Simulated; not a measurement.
Reactions of `BNC(C)=O`.

Gas-phase electronic energies from the program, PBE0-D4/def2-TZVP geometries. CCSD(T)/CBS is the MP2 limit (def2-TZVPP, def2-QZVPP) plus CCSD(T) − MP2 in def2-TZVPP, frozen cores. This one scheme is used for every species. For As, Br outer-core shells are correlated without core-valence functions, which leaves a few kJ/mol of doubt a bond. Scalar relativity is left out up to krypton. One conformer a species, not always the lowest.

Question: Order these by ΔE at CCSD(T)/CBS, lowest first. (Best estimate.)
A. `BNC(C)=O` + `CC=N` → `C/C=N/C(C)=O` + `BN`
B. `BNC(C)=O` + `C[SiH](O)Br` → `BO[SiH](C)Br` + `CC(N)=O`
C. `BNC(C)=O` + `CCC(C)(C)O` → `CCC(C)(C)OC(C)=O` + `BN`
D. `BNC(C)=O` + acetic acid → `BOC(C)=O` + `CC(N)=O`
E. `BNC(C)=O` + `N[AsH2]` → `B[AsH]N` + `CC(N)=O`

Answer: C (-33.0 kJ/mol), B (-17.9 kJ/mol), A (-7.9 kJ/mol), D (+9.9 kJ/mol), E (+98.0 kJ/mol).

Largest T1 diagnostic: 0.015, for `BOC(C)=O`.

Wall-clock times of runs on species here: PBE0-D4/def2-TZVP vibrational analysis (9 runs), 9 s to 3.4 min each. They ran on 2 to 4 threads of various AMD EPYC, Arm Neoverse and Intel Xeon processors (where recorded). Some shared hosts; development build.
